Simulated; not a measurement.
Correlation energies from several functionals, in hartree. Species: Gd18+ [Kr] 4d10; K [Ar] 4s1; Pb4+ [Xe] 4f14 5d10; Se+ [Ar] 3d10 4s2 4p3. Method: non-relativistic Kohn-Sham, PBE, spin-polarised, spherical densities, point nucleus; computed with a radial shooting solver on a logarithmic mesh with Libxc functionals. Every spin shell is full or empty, so the densities are truly spherical. Functionals are evaluated on that one density, not self-consistently.

functional    Gd18+         K     Pb4+      Se+
PW92        -5.1177   -1.4889  -8.3682  -2.9851
PZ          -5.1234   -1.4864  -8.3754  -2.9793
Wigner      -2.5313  -0.94762  -4.2572  -1.6819
Chachiyo    -5.0678   -1.4628  -8.2801  -2.9397
PBEsol      -3.1177  -0.84921  -5.5060  -1.8161
LYP         -2.5324  -0.78142  -4.3245  -1.5824
P86         -3.1893  -0.83390  -5.5260  -1.8037
PW91        -3.0161  -0.79943  -5.2879  -1.7237
B95         -3.5647  -0.85480  -6.1382  -1.9034

Run times: 4 timed runs behind this needed 0.23 to 0.39 s of wall time each, on one thread (processor not recorded).
